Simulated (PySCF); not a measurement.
C6H13As.
Numbering: `[CH3:1][C@@H:2]([CH2:3][AsH2:4])[CH:5]1[CH2:6][CH2:7]1` (hydrogens: H8, H9, H10 on C1; H11 on C2; H12, H13 on C3; H14, H15 on As4; H16 on C5; H17, H18 on C6; H19, H20 on C7)

All values: PBE0/pcSseg-1 and PBE0/def2-SVPD (PySCF, non-relativistic), on one gas-phase PBE0-D3(BJ)/def2-SVP geometry that isn't relaxed in the solvent. The solvent is an IEF-PCM continuum (cavity from Bondi-type radii × 1.2). The model holds no explicit solvent molecules, cavitation or dispersion. Spin–orbit coupling is left out although an atom past zinc is present.

Gas phase at PBE0/pcSseg-1: HOMO -7.08 eV, LUMO 0.59 eV, dipole 1.14 D.

Problem. What does the continuum do to the energy, the frontier levels and the dipole at PBE0/pcSseg-1 in chloroform?

Solution. 
| solvent | ε | E(solvent) − E(gas) (kcal/mol) | polarisation term (kcal/mol) | distortion of the solute (kcal/mol) | HOMO (eV) | LUMO (eV) | dipole (D) |
| --- | --- | --- | --- | --- | --- | --- | --- |
| chloroform | 4.711 | -1.38 | -1.48 | 0.10 | -7.07 | 0.68 | 1.34 |

Polarisation term: ½ Σ q·V over the induced surface charges. Distortion: the rise of the solute's own energy as its density leaves the gas-phase optimum.

Problem. Which radius a makes the point-dipole formula ΔE = −[(ε − 1)/(2ε + 1)]·μ²/a³ give the value in chloroform, with the gas-phase dipole?

Solution. μ = 0.449 au and |ΔE| = 0.00220 Eh give a = 1.69 Å; the farthest nucleus lies 4.04 Å from the centroid of the nuclei, so such a sphere wouldn't even hold the nuclei. The formula assumes a rigid point dipole at the centre of a sphere.

Problem. Which Hirshfeld charges (PBE0/pcSseg-1) respond most in chloroform (means over atoms taken as equivalent)?

Solution. 
```csv
atoms,environment,gas (e),solvent (e),change
As4,arsenic bonded to C and 2 H,+0.127,+0.114,-0.013
H13,methylene hydrogen,+0.033,+0.036,+0.003
C7,three-membered-ring carbon,-0.091,-0.093,-0.002
H11,methine hydrogen,+0.032,+0.035,+0.003
C6,three-membered-ring carbon,-0.091,-0.094,-0.003
H14/H15,hydrogen on arsenic,-0.037,-0.035,+0.002
```

Gas phase at PBE0/def2-SVPD: HOMO -7.05 eV, LUMO 0.31 eV, dipole 1.15 D.

Problem. What does the continuum do to the energy, the frontier levels and the dipole at PBE0/def2-SVPD in chloroform?

Solution. 
| solvent | ε | E(solvent) − E(gas) (kcal/mol) | polarisation term (kcal/mol) | distortion of the solute (kcal/mol) | HOMO (eV) | LUMO (eV) | dipole (D) |
| --- | --- | --- | --- | --- | --- | --- | --- |
| chloroform | 4.711 | -1.40 | -1.53 | 0.13 | -7.03 | 0.42 | 1.38 |

Problem. How does the static polarisability (PBE0/def2-SVPD, frozen core, with the continuum's full static response) change?

Solution. 
```csv
medium,isotropic (au),principal values (au),⟨r²⟩ of the electrons (bohr²)
gas,103.9,"89.1, 98.4, 124.2",1717.8
chloroform,132.4,"117.9, 127.5, 151.8",1718.2
```

The isotropic value in chloroform is 1.27 times the gas-phase one; no cavity-field correction is applied. ⟨r²⟩ is taken about the centre of nuclear charge.

On one thread, Arm Neoverse V2 (aarch64), shared host with 96 logical CPUs at a one-minute load of 52, this took 40 s and 1.1 GiB of memory at its peak. This is the whole shielding run at PBE0/pcSseg-1 in chloroform, SCF included.

Conformer computed: `[CH3:1][C@@H:2]([CH2:3][AsH2:4])[CH:5]1[CH2:6][CH2:7]1`: C1–C2–C3–As4 -62°, C1–C2–C5–C6 154°, H–As4–C3–C2 -72°, H–As4–C3–C2 -165°.
